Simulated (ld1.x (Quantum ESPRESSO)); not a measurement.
**Tc (Z = 43): TM pseudisation with PBE, scalar-relativistic reference atom.**

ld1.x (Quantum ESPRESSO) 7.5 input, shortened:

```
&input
   title='Tc', zed=43., rel=1, dft='PBE', iswitch=3,
   config='[Kr] 4d5 5s1.5 5p0'
 /
 &inputp
   pseudotype=2, tm=.true., lloc=0,
   nlcc=.false.
 /
3
5P  2  1   0.00   0.00  2.45  2.45  0.0
4D  3  2   5.00   0.00  2.25  2.25  0.0
5S  1  0   1.50   0.00  2.65  2.65  0.0
 &test
   configts(1)='4d5 5s1.5 5p0'
 /
```

All-electron outer shells of the reference configuration (PBE, scalar-relativistic, ld1.x):

```
shell  level (eV)  outermost node (bohr)  outermost maximum (bohr)
   4p      -48.98                   0.51                      1.03
   4d      -10.24                   0.50                      1.27
   5s       -8.12                   1.28                      2.69
   5p       -4.01                   1.45                      3.41
```

Q: Estimate the cutoffs (Ry, on a coarse ladder) from which the occupation-weighted sum of valence levels, in a spherical-Bessel basis at the reference potential, stays within 10 and 1 mRy of its value at 400 Ry.

A: 40 Ry and 45 Ry.

Q: What does a ghost test show?

A: No extra level below or beside the all-electron valence levels (p, d, s, f tested).

Q: Which valence shell sets the plane-wave cutoff?

A: 4d: its level needs 40 Ry to come within 1 mRy, against 15 Ry for 5s.

Q: Tests: 4d5 5s2 5p0; 4d5 5s1 5p0; 4d5 5s0 5p0; 4d6 5s1 5p0; 4d5 5s0 5p2; 4d5 5s0 5p1; 4d5 5s1 5p1. Which has the largest error in its energy relative to the reference configuration, and how large is it?

A: 4d6 5s1 5p0, with -76 meV (all-electron minus pseudo) on -4.22 eV.

Run time: the calculation behind this took 2 s (wall time) on one thread (processor not recorded).
